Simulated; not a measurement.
Results of a calculation; reference values are marked as such.
U4+, 88 electrons, occupied as [Rn] 5f2. Code: a radial shooting solver on a logarithmic mesh with Libxc functionals. Model: scalar-relativistic Kohn-Sham, PBE, spin-unpolarised, spherical densities, point nucleus.

Normalised radial functions P(r) = r R(r), r in bohr:

```
   r/bohr * 5p (the largest magnitude, 1.3, reaches the edge; | marks zero)
0.0007313                             *
0.0009754                             *
 0.001311                             *
 0.001749                             *
 0.002352                             *
 0.003137                             |*
 0.004217                             |*
 0.005624                             | *
 0.007562                             | *
  0.01009                             |   *
  0.01356                             |    *
  0.01809                             |      *
  0.02432                             |       *
  0.03269                             |       *
   0.0436                             |     *
  0.05862                             *
  0.07819                      *      |
   0.1051                 *           |
   0.1402                     *       |
   0.1885                             |    *
   0.2514                             |               *
    0.338                             |           *
   0.4508                     *       |
   0.6061   *                         |
   0.8085  *                          |
    1.087              *              |
    1.461                        *    |
    1.949                            *|
    2.621                             *
    3.495                             *
    4.699                             *
```

5p: eigenvalue -245.79 eV, 3 radial nodes at r = 0.0597, 0.171, 0.405 bohr, <r> = 0.750 bohr, 90 % of the charge inside 1.07 bohr.

The run behind this needed 0.2 s of wall time on one thread (processor not recorded).
